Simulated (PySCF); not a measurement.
Two species compared at the same levels of theory.

First species: AlMe2(OAc), C₄H₉AlO₂.
SMILES: `CC1[O][Al]([CH3])([CH3])<-[O]=1`

Second species: C5H12GeOSi.
InChI=1S/C5H12GeOSi/c1-5(2)7-8-4-3-6/h5H,8H2,1-2,6H3

Levels: CAM-B3LYP/def2-SVPD for HOMO energy, LUMO energy, HOMO–LUMO gap and static isotropic polarisability; TDDFT CAM-B3LYP/def2-SVPD for lowest singlet excitation; TDA CAM-B3LYP/def2-SVPD for lowest triplet excitation (Tamm–Dancoff). Geometries: PBE0-D3(BJ)/def2-SVP. Each structure is a single optimised conformer of the isolated species, non-relativistic unless stated. Electronic properties by PySCF.

Dipoles, sizes and rotational constants follow the conformer. The torsions of the flexible species, by atom-mapped SMILES:
- `[CH3:1][CH:2]([CH3:3])[O:4][SiH2:5][C:6]#[C:7][GeH3:8]`: C1–C2–O4–Si5 -104°, C2–O4–Si5–C6 -58°

(1) Which has the higher S1 energy?

(2) Which has the higher T1 energy?

(3) Which has the higher LUMO energy?

(4) Which of the two has the higher HOMO energy, and by how much?

(5) Which has the higher HOMO–LUMO gap?

(6) Which of the two has the higher static isotropic polarisability, and by how much?

Results:

(1) The first: 6.70 eV against 5.50 eV, a difference of 1.20 eV.

(2) The first: 5.96 eV against 4.61 eV, a difference of 1.35 eV.

(3) The first: 0.60 eV against 0.37 eV, a difference of 0.23 eV.

(4) The first: -8.97 eV against -9.30 eV, a difference of 0.33 eV.

(5) The second: 9.67 eV against 9.57 eV, a difference of 0.10 eV.

(6) The second: 121.7 au against 76.8 au, a difference of 44.9 au.

On the first: The vertical singlet–triplet gap S1 − T1 is 0.74 eV (TDDFT singlet less Tamm–Dancoff triplet). The polarisability is 11.39 Å³ as a volume (1 au = 0.148185 Å³), or 1.24 au for each of the 62 electrons.

On the second: The 10 singlets span 5.50 to 8.08 eV, and their oscillator strengths add up to 1.36. The polarisability is 18.04 Å³ as a volume (1 au = 0.148185 Å³), or 1.27 au for each of the 96 electrons. The calculation is non-relativistic and has no spin–orbit coupling, an omission that weighs most on germanium.

Run times: of two timed runs behind this (TDDFT CAM-B3LYP/def2-SVPD; inputs of 16 to 20 atoms), the shorter needed 56 s of wall time and the longer 11 min, on one thread of Arm Neoverse V1 or Intel Xeon Platinum 8488C. The hosts were shared with other jobs.
